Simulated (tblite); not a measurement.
Species: C4H8O3Si.
Bonds: C1–C2, C2–O3 (double), C2–O4, O4–Si5, Si5–C6, C6–C7, C6–O8 (double). Hydrogens: H9, H10, H11 on C1; H12, H13 on Si5; H14, H15, H16 on C7.

Computed geometry: GFN2-xTB, gas phase.

(1) What internal coordinates does the optimisation give?

## Answers

(1) 
| bond | length (bohr) | order |
| --- | --- | --- |
| C1–C2 | 2.834 | single |
| C2=O3 | 2.273 | double |
| C2–O4 | 2.513 | single |
| O4–Si5 | 3.145 | single |
| Si5–C6 | 3.657 | single |
| C6–C7 | 2.834 | single |
| C6=O8 | 2.287 | double |
| C1–H9, C1–H10, C1–H11 | 2.055 | single |
| Si5–H12, Si5–H13 | 2.750 | single |
| C7–H14, C7–H15, C7–H16 | 2.056 | single |

Bonds in one row agree within 0.02 bohr and their mean is given. Orders are formal, as drawn. A selection of angles:
| angle | degrees |
| --- | --- |
| C1–C2–O3 | 125.4 |
| C1–C2–O4 | 113.0 |
| O3–C2–O4 | 121.6 |
| C2–O4–Si5 | 121.5 |
| O4–Si5–C6 | 107.3 |
| Si5–C6–C7 | 118.9 |
| Si5–C6–O8 | 118.2 |
| C7–C6–O8 | 122.8 |

Torsions: C1–C2–O4–Si5 -176° (antiperiplanar); C2–O4–Si5–C6 50° (synclinal); O4–Si5–C6–C7 -114° (anticlinal). The mirror-image conformer, all signs reversed, is as good.

The C–O distances run from 1.203 Å (C2=O3, drawn double) to 1.330 Å (C2–O4, drawn single), a spread of 0.127 Å. Of the pairs four or more bonds apart, O3···C6 is among the closest relative to their van der Waals radii: 3.00 Å, 93 % of the sum of Bondi's values. Si5 (oxygen-bound silicon) is distorted tetrahedral (angles from 98.6° to 117.5°).

Point group: C1 (no symmetry element, even within 0.4 Å). Its GFN2-xTB frequencies are all real (lowest 24 cm⁻¹). One conformer, not necessarily the lowest. 3 starts were optimised and ended at 0.00, 0.06 and 0.96 kcal/mol (GFN2-xTB); the lowest of these is shown.

Wall-clock times with 16 atoms in the input: GFN2-xTB geometry optimisation, 0.61 s; GFN2-xTB harmonic vibrations run, 0.86 s. They ran on one thread of Arm Neoverse N1. The times give a sense of scale, and aren't a controlled comparison. The hosts were shared with other jobs, which can slow a run.
